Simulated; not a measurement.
Values are calculated unless marked as measured or tabulated.
Ho31+, 36 electrons, occupied as [Ar] 3d8 4s2 4p6 4f2 (not the ground configuration). Level of theory: Dirac Kohn-Sham, PBEsol, spin-unpolarised, spherical densities, finite nucleus; open shells are shared between the two j in proportion to 2j + 1; Fermi nuclear charge, rms radius 5.2022 fm (a radial shooting solver on a logarithmic mesh with Libxc functionals).

Spin-orbit splittings of the eigenvalues, e(l+1/2) - e(l-1/2), with zeta = 2 splitting/(2l+1) and mean radii in bohr:

2p: occ. 6; splitting (eV) 858.4; zeta (eV) 572.3; <r> j=l-1/2 0.07280; <r> j=l+1/2 0.07991
3p: occ. 6; splitting (eV) 188.4; zeta (eV) 125.6; <r> j=l-1/2 0.2144; <r> j=l+1/2 0.2270
3d: occ. 8; splitting (eV) 42.08; zeta (eV) 16.83; <r> j=l-1/2 0.1988; <r> j=l+1/2 0.2027
4p: occ. 6; splitting (eV) 56.39; zeta (eV) 37.60; <r> j=l-1/2 0.4623; <r> j=l+1/2 0.4818
4d: occ. 0; splitting (eV) 12.19; zeta (eV) 4.878; <r> j=l-1/2 0.4727; <r> j=l+1/2 0.4783
4f: occ. 2; splitting (eV) 3.299; zeta (eV) 0.9425; <r> j=l-1/2 0.4464; <r> j=l+1/2 0.4488

Run time: the run behind this took 0.15 s (wall time) on one thread of Arm Neoverse N1. The host was shared with other jobs, which can slow a run.
